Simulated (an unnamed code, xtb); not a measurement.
Molecule: BiF2, charge 0, multiplicity 2. It need not be the lowest isomer of its formula. SMILES: [F][Bi][F]

Atoms: Bi1, F2, F3. Bonds: Bi1-F2, Bi1-F3.

Optimised bond lengths (Å) and angles (degrees) at several levels: GFN1-xTB with xtb; GFN2-xTB with xtb; HF/def2-TZVP with the unnamed code; PBE/def2-TZVP with the unnamed code; r2SCAN/def2-TZVP with the unnamed code; B3LYP-D3(BJ)/def2-TZVP with the unnamed code; PBE0/def2-TZVP with the unnamed code.

```tsv
coordinate	GFN1-xTB	GFN2-xTB	HF/def2-TZVP	PBE/def2-TZVP	r2SCAN/def2-TZVP	B3LYP-D3(BJ)/def2-TZVP	PBE0/def2-TZVP
Bi1-F2	2.043	2.079	1.980	2.035	2.011	2.024	2.005
F2-Bi1-F3	98.3	93.8	94.1	96.8	95.1	96.2	95.7
```
